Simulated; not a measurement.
The gradient vanishes at this geometry of dimethyl telluride (point group C2v).

```xyz
9

C      1.5829     0.1440     0.0236
Te    -0.0515     0.6591    -1.2937
C     -1.5820    -0.1547    -0.0024
H      1.6191    -0.9419     0.1616
H      2.5040     0.4855    -0.4630
H      1.4607     0.6572     0.9834
H     -1.4155    -1.2281     0.1381
H     -2.5425     0.0071    -0.5057
H     -1.5751     0.3720     0.9578
```
Charge 0, spin multiplicity 1.

Problem. Is this stationary point a minimum or a saddle point for PBE/def2-TZVP with def2 ECPs, restricted? Give the evidence from the Hessian.

Solution. Minimum. Harmonic wavenumbers (cm⁻¹): 114, 123, 163, 512, 517, 759 (the lowest ones).
